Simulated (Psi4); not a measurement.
The Psi4 input:
```
memory 2 GB

molecule mol {
0 1
F    -1.982905    0.504206    0.287126
C    -0.964476    0.354756   -0.559832
Cl   -1.350200    0.715849   -2.183914
C     0.236610   -0.044347   -0.135288
Cl    1.557761   -0.243323   -1.201405
Br    0.533852   -0.412378    1.689629
}

set {
  basis def2-sv(p)
  reference rks
}

energy('cam-b3lyp')
print_variables()
```

Q: Predict the dipole moment from Psi4 with CAM-B3LYP/def2-SV(P).

A: 0.42 D

Q: What is the computed total energy (CAM-B3LYP/def2-SV(P))?

A: -3669.9090 Eh

Q: What is the computed nuclear repulsion energy (CAM-B3LYP/def2-SV(P))?

A: 578.1101 Eh

Q: Predict the number of basis functions from CAM-B3LYP/def2-SV(P).

A: 110
